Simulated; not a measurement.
Program: an electronic-structure code.

Input:

```yaml
crystal:
  periodic: [false, false, false]
  atoms:
    - { symbol: C, position_ang: [-1.977341, 0.061011, -0.145803] }
    - { symbol: C, position_ang: [-0.771418, 0.016687, 0.779274] }
    - { symbol: O, position_ang: [-0.89024, 0.163213, 1.992005] }
    - { symbol: "N", position_ang: [0.470508, -0.189584, 0.246848] }
    - { symbol: C, position_ang: [0.788652, -0.268717, -1.16702] }
    - { symbol: As, position_ang: [1.805581, -0.254957, 1.623174] }
    - { symbol: H, position_ang: [-2.866479, 0.224272, 0.474628] }
    - { symbol: H, position_ang: [-1.894872, 0.878514, -0.879595] }
    - { symbol: H, position_ang: [-2.095581, -0.881158, -0.704365] }
    - { symbol: H, position_ang: [1.221195, 0.674088, -1.551807] }
    - { symbol: H, position_ang: [1.515766, -1.07393, -1.36076] }
    - { symbol: H, position_ang: [-0.111514, -0.496586, -1.755682] }
    - { symbol: H, position_ang: [1.857785, 1.254638, 1.897801] }
    - { symbol: H, position_ang: [2.934859, -0.13659, 0.580303] }
basis:
  gaussian: { orbitals: def2-SVP }
hamiltonian:
  xc: b3lyp
neb:
  order_check: false
  images: 7
  f_tol: 0.5
  max_iterations: 8
  initial_path: idpp
  final_atoms:
    - { symbol: C, position_ang: [-1.97810947, -0.06408309, -0.13057658] }
    - { symbol: C, position_ang: [-0.76498986, -0.01738613, 0.78440643] }
    - { symbol: O, position_ang: [-0.882844, 0.14374485, 1.99547574] }
    - { symbol: "N", position_ang: [0.48325593, -0.15651633, 0.24532324] }
    - { symbol: C, position_ang: [0.79611991, -0.24227723, -1.1692714] }
    - { symbol: As, position_ang: [1.82890951, -0.11305683, 1.61232935] }
    - { symbol: H, position_ang: [-2.87156515, 0.04441591, 0.49569951] }
    - { symbol: H, position_ang: [-1.95637366, 0.75171603, -0.87076623] }
    - { symbol: H, position_ang: [-2.03686017, -1.01611745, -0.68159617] }
    - { symbol: H, position_ang: [1.56526702, -1.00902159, -1.35514829] }
    - { symbol: H, position_ang: [-0.09353946, -0.52920541, -1.74746055] }
    - { symbol: H, position_ang: [1.17320815, 0.71593909, -1.57285666] }
    - { symbol: H, position_ang: [1.78321814, 1.40052677, 1.86447061] }
    - { symbol: H, position_ang: [2.9412041, 0.06222242, 0.55897199] }
  relax_end_points: true
```

Command:

```bash
$ dft run input.yaml --threads 2 --pin off --max-ram 3072MiB --backend cpu --events-out ev --progress --plain --runs-dir out
```

**Question.** Does this input run?

**Answer.** The program refused the input.

```
Error: invalid value for `basis.gaussian`: such a run doesn't read neb.relax_end_points; remove what it names
```

Time and hardware: the B3LYP/def2-SVP path search behind this (14 atoms in its input) lasted 0.03 s of wall time on 2 threads of Arm Neoverse V1. The host was shared with other jobs. The program was a development build.
